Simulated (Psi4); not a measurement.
BrSi, charge +1, singlet, at a GFN2-xTB geometry (a state made from the parent by changing its charge). Base run: Psi4 with M06-2X/pcseg-1.

Input for Psi4:
```
memory 2 GB

molecule mol {
1 1
  Si   -0.000000   -0.000000   -1.529068
  Br    0.000000    0.000000    0.611627
}

set basis pcseg-1
set reference rks

energy('m06-2x')
print_variables()
```

The base run was repeated with changes; each row names its change, and settings that it needs were set with it.

| change | ΔE vs base (mEh) | point group used | SCF cycles |
|---|---|---|---|
| base | 0.000 | c2v | 8 |
| molecule keys = symmetry c1 | 0.000 | c1 | 8 |
| symmetry = c2 | 0.000 | c2 | 8 |
| molecule keys = no_reorient | 0.000 | c2v | 8 |
| symmetry = cs | 0.000 | cs | 8 |
| molecule keys = symmetry c1, no_reorient, no_com | 0.000 | c1 | 8 |
| jitter_ang = 0.002 | 0.007 | c2v | 8 |
